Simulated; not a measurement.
Total energies of Ga(TeMe2)H3 (C2H9GaTe) from the program at PBE0-D4/def2-TZVPD, gas phase (1 Eh = 27.2114 eV = 2625.5 kJ/mol). The reference geometry is relaxed at PBE-D4/def2-SVP.

```tsv
atom	x (Å)	y (Å)	z (Å)
Ga1	0.0996	-2.2077	-0.3002
Te2	0.8431	0.1705	0.9602
C3	-1.1931	0.8641	1.2326
C4	1.1351	1.2390	-0.9037
H5	-1.7659	0.5938	0.3264
H6	-1.1946	1.9548	1.4100
H7	-1.6023	0.3310	2.1107
H8	0.3269	0.9398	-1.5962
H9	1.1312	2.3277	-0.7141
H10	2.1144	0.9215	-1.3074
H11	-0.4301	-3.0159	0.9599
H12	1.5094	-2.5997	-0.9193
H13	-0.9739	-1.5189	-1.2589
```

```
                 state   geometry  energy (Eh)
      charge 0 singlet  reference  -2274.17736
     charge -1 doublet  reference  -2274.17520
free Ga atom (doublet)          –  -1924.55229
free Te atom (triplet)          –   -267.99474
 free C atom (triplet)          –    -37.80543
 free H atom (doublet)          –     -0.50104
```

In the def2 sets Te takes a core potential; there is no spin–orbit coupling.

Q: Work out the vertical electron affinity, to the doublet.

A: E(charge 0 singlet) − E(charge -1 doublet) = -2274.17736 − (-2274.17520) = -0.00216 Eh = -0.06 eV; so near zero that its sign isn't settled.

Q: What is the binding energy per atom against free atoms?

A: Atoms: 1 × (-1924.55229) + 1 × (-267.99474) + 2 × (-37.80543) + 9 × (-0.50104) = -2272.66725 Eh. Binding: -2272.66725 − (-2274.17736) = 1.51011 Eh = 41.09 eV, or 3.16 eV for each of 13 atoms (no zero-point energy, no counterpoise term).

At PBE0-D4/def2-TZVPD the highest occupied level of the charge -1 doublet lies above zero (up to 1.29 eV). Energy differences disagree on whether the electron is bound (positive means bound): -0.06 eV (vertical, to the charge 0 singlet, at PBE0-D4/def2-TZVPD), but 0.07 eV at PBE-D4/def2-TZVPD.

Cost: of two timed runs behind this (PBE0-D4/def2-TZVPD single point; inputs of 13 atoms), the shorter needed 8 s of wall time and the longer 27 s, on 2 threads of AMD EPYC 7R13. Launch command: `dft run in.yaml --threads 2 --pin off --events-out ev --progress --plain --max-ram 32768MiB --backend cpu`. The hosts were shared, so the times are rough. The program was a development build.
